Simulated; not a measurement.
The numbers below are computed, except where a source is named.
All-electron atom: Dy2+ in [Xe] 4f8 5d2 (not the ground configuration).

Code: a radial shooting solver on a logarithmic mesh with Libxc functionals. Model: Dirac Kohn-Sham, PBE, spin-unpolarised, spherical densities, finite nucleus; open shells fill j = l - 1/2 first; Fermi nuclear charge, rms radius 5.2218 fm.

Energy parts (Ry):
| part | energy |
|---|---|
| total | -24331.9973 |
| kinetic | 26687.1273 |
| electron-nucleus | -59867.1631 |
| Hartree | 9374.7193 |
| exchange-correlation | -526.6809 |

Orbitals (lengths in bohr, moments of r in powers of bohr):
orbital  occ.  eigenvalue (Ry)      <r>   <1/r>
1s1/2       2        -3940.859  0.02112   74.55
2s1/2       2        -657.6743  0.08923   17.86
2p1/2       2        -625.6220  0.07438   17.84
2p3/2       4        -566.8168  0.08144   15.62
3s1/2       2        -148.1540   0.2341   6.524
3p1/2       2        -134.1612   0.2238   6.439
3p3/2       4        -121.9532   0.2372   5.875
3d3/2       4        -97.88160   0.2097   5.756
3d5/2       6        -95.21720   0.2138   5.617
4s1/2       2        -31.03930   0.5286   2.734
4p1/2       2        -25.51022   0.5387   2.628
4p3/2       4        -22.75978   0.5687   2.436
4d3/2       4        -13.64066   0.5988   2.220
4d5/2       6        -13.13852   0.6093   2.173
4f5/2       6         -2.23507   0.7688   1.676
4f7/2       2         -2.16149   0.7789   1.656
5s1/2       2         -5.18245    1.263   1.059
5p1/2       2         -3.62010    1.404  0.9420
5p3/2       4         -3.22835    1.496  0.8742
5d3/2       2         -1.24294    2.178  0.5928
5d5/2       0         -1.20937    2.227  0.5785
6s1/2       0         -1.18262    3.234  0.3926
6p1/2       0         -0.86970    3.831  0.3292
6p3/2       0         -0.82130    4.022  0.3128

The highest occupied level is 5d3/2 at -16.911 eV. The electron density at the nucleus is 7.403e+05 e/bohr^3. The density falls to 0.001 e/bohr^3 at r = 3.78 bohr.

Run on one thread of a shared host, so times are rough (Arm Neoverse V2): 0.17 s of CPU time, 0.17 s wall, 14 iterations on 2299 mesh points.
